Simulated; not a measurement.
# Energy profile

The step: CH₆OSi ([CH3][O][SiH3]) + SiH₄ → Si₂H₆ ([SiH3][SiH3]) + CH₄O ([CH3][OH]); bonds formed: Si1–Si8, O2–H7; bonds broken: Si1–O2, H7–Si8 (atoms numbered as in the saddle structure below).

Si1  (-0.845, 0.243, 0.929)
O2  (0.902, -0.009, 0.454)
C3  (1.701, -1.131, 0.874)
H4  (-0.465, 0.023, 2.365)
H5  (-1.531, 1.561, 0.960)
H6  (-1.713, -0.906, 0.583)
H7  (0.624, 0.129, -0.564)
Si8  (-0.886, 0.912, -1.775)
H9  (2.739, -0.920, 0.628)
H10  (1.363, -2.040, 0.374)
H11  (1.584, -1.232, 1.952)
H12  (-2.369, 0.709, -1.760)
H13  (-0.423, 0.279, -3.058)
H14  (-0.681, 2.384, -1.962)
(Å)

Electronic energies by CCSD(T) at an estimated basis limit (MP2 extrapolated from triple and quadruple zeta, plus CCSD(T) − MP2 in triple zeta), on PBE0-D4/def2-TZVP structures; CH10OSi2, singlet; no counterpoise correction. Basis: def2-TZVPP and def2-QZVPP; cores frozen in the correlated methods. Extrapolation: Hartree–Fock as exp(−7.88 √X), correlation as X^−2.97.

(1) Give the profile in eV, counted from the separated reactants. (An estimate is asked for; the value comes from the calculation.)

T1 diagnostic: at most 0.013.

Results:

(1) By the calculation:
```csv
point,eV
"separated: CH6OSi (linked as [CH3][O][SiH3]; Si1, O2, C3, H4, H5, H6, H9, H10, H11; singlet) + SiH4 (H7, Si8, H12, H13, H14; singlet)",0.000
start structure,-0.109
saddle,2.476
end structure,0.733
"separated: Si2H6 (linked as [SiH3][SiH3]; Si1, H4, H5, H6, Si8, H12, H13, H14; singlet) + CH4O (linked as [CH3][OH]; O2, C3, H7, H9, H10, H11; singlet)",0.881
```

For scale, one of the runs: CCSD(T)/def2-TZVPP, 286 basis functions, launched by `dft run in.yaml --threads 8 --pin off --events-out ev --progress --plain --max-ram 19148MiB`. Hardware: 8 CPU threads of an Arm Neoverse V1, shared host. Wall time 110 s; peak host memory 8.3 GiB.
